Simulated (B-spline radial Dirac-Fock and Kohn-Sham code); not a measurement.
# X-ray lines that fill the 3d5/2 vacancy in At³⁺

System: the At³⁺ ion, configuration [Xe] 4f14 5d10 6s2 6p2.

The run's input, task.json:

```json
{"items": [{
  "Z": 85,
  "q": 3,
  "cfg": [[1, 0, 2], [2, 0, 2], [2, 1, 6], [3, 0, 2], [3, 1, 6], [3, 2, 10], [4, 0, 2], [4, 1, 6], [4, 2, 10], [4, 3, 14], [5, 0, 2], [5, 1, 6], [5, 2, 10], [6, 0, 2], [6, 1, 2]],
  "A": 210,
  "rrms": 5.5391,
  "do": ["binding", "quiet", "decay"],
  "holes": ["K", "L1", "L2", "L3", "M1", "M2", "M3", "M4", "M5", "N1", "N2", "N3", "N4", "N5", "N6", "N7"]
}]}
```

Run with: `python xray_run.py task.json out`

Method: independent-particle radiative and Coulomb Auger rates from relativistic LDA hole-state orbitals, with Dirac-Fock energies. Computed with a radial atomic solver.

```csv
line,multipole,energy (eV),width (meV),share (%)
M5-N3,E1,2024.1,2.90,2.95
M5-N6,E1,2576.7,4.60,4.69
M5-N7,E1,2582.9,90.0,91.7
M5-O3,E1,2665.5,0.590,0.602
M5-P3,E1,2787.0,0.0322,0.0328
```

The listed lines hold 100.0 % of the radiative rate. The radiative width is 0.0981 eV in the length form and 0.0985 eV in the velocity form; the two differ because the transition energies are not eigenvalue differences of the potential that gave the orbitals.
